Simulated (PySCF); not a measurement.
# Identify the compound

The spectra below were simulated for a compound C₆H₁₂OSi₂.

1H NMR (600 MHz, computed): δ 5.45 (m, 1H), 5.34 (m, 1H), 5.27 (m, 1H), 4.86 (m, 1H), 2.84 (m, 1H), 2.83 (m, 1H), 2.45 (m, 1H), 2.04 (m, 1H), 2.00 (s, 3H), 1.81 (m, 1H).

13C{1H} NMR (computed): δ 161.9 (C), 143.8 (C), 48.0 (CH2), 44.5 (CH), 32.0 (CH2), 22.0 (CH3).

Theory: GFN2-xTB geometry, NMR shieldings at PBE0/pcSseg-1/GIAO, in PySCF 2.14.0 with density-fitted response routines (no relativistic terms, fast rotation and ring inversion assumed for equivalent nuclei, no solvent, one computed conformer).

References, each an isolated molecule treated in the same way: 1H, 13C vs TMS.

Question: Propose a structure and justify it.

Answer: 
Rings plus π bonds: 3 (2 rings in the answer). 6 carbon signals for 6 carbons: no two carbons are equivalent. Carbon types of the structure: 2 × C, 1 × CH, 2 × CH2, 1 × CH3, leaving 4 H on heteroatoms. δC 161.9, 143.8: fully substituted alkene carbon; the olefinic region. δC 48.0: allylic sp3 CH2; saturated and bonded to C and H only. δC 32.0: sp3 CH2 in a ring; aliphatic region, no heteroatom directly attached. δC 22.0: allylic methyl carbon; a saturated carbon with 1 carbon neighbour and no heteroatom attached. δH 2.84: hydrogen on an allylic sp3 CH bonded to Si; allylic position. δH 2.83, 2.45: hydrogen on an allylic sp3 CH2; allylic position. δH 2.00: hydrogen on an allylic methyl carbon; allylic position.

Structure: SMILES CC1=C2[SiH2]O[SiH2][C@H]2CC1.

The data come from this structure; uniqueness wasn't tested.

Shifts are as computed. Against solution values, carbons near 30 ppm lie about +3 ppm off and those near 130 ppm about +5 ppm. Of 1211 compounds with measured shifts, 218 miss one by over three times the rms of a fit or turn the order of signals round; such compounds aren't used in these exercises. No couplings were computed; multiplicities are counted from neighbouring protons, with m where these are inequivalent, close in shift, in a saturated or five-membered ring or joined by F or P, and br s for small geminal =CH2 splittings.

The PBE0/pcSseg-1 NMR shielding run behind this (21 atoms in its input) took 2.6 min of wall time on one thread of Intel Xeon at 2.5 GHz, with a peak memory of 1 GiB. The host was shared with other jobs.
